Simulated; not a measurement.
All-electron atom: Np+ in [Rn] 5f5 6f1 (not the ground configuration). All-electron calculation, Dirac Kohn-Sham, LDA (Slater exchange, Perdew-Wang correlation), spin-unpolarised, spherical densities, finite nucleus; open shells fill j = l - 1/2 first; Fermi nuclear charge, rms radius 5.7436 fm. Program: a radial shooting solver on a logarithmic mesh with Libxc functionals.

Radial electron density D(r) = 4 pi r^2 rho(r):

r (bohr)  D(r) (e/bohr)
0.003014          84.95
0.003594          98.82
0.004251          112.0
0.005069          124.9
0.006045          135.4
0.00715           142.3
0.008527          145.1
0.01009           143.4
0.01203           138.0
0.01423           131.7
0.01697           127.3
0.02007           128.9
0.02393           138.6
0.02831           154.2
0.03376           171.2
0.03993           180.1
0.04762           176.1
0.05678           161.0
0.06717           147.9
0.08009           148.3
0.09474           162.7
0.113             175.3
0.1336            166.5
0.1594            136.5
0.1885            112.2
0.2248            112.0
0.2659            124.9
0.3171            122.1
0.3781            94.00
0.4473            62.91
0.5334            45.41
0.6309            40.78
0.7523            36.16
0.89              28.06
1.061             19.69
1.255             14.46
1.497             10.89
1.771             7.793
2.112             4.697
2.498             2.400
2.979            0.9650
3.552            0.3259
4.201            0.1247
5.01            0.08843
5.926            0.1083
7.067            0.1361
8.36             0.1418
9.968            0.1133
11.79           0.06657
14.06           0.02555
16.63          0.006588
19.83         0.0009479

D(r) has 5 maxima, at r = 0.00866, 0.0416, 0.116, 0.286, 7.97 bohr, and minima at 0.0178, 0.0733, 0.206, 4.93 bohr, inside which lie 2.08, 10.93, 30.25, 91.06 electrons.

Run time: the run behind this took 0.27 s (wall time) on one thread of Arm Neoverse N1. The host was shared with other jobs.
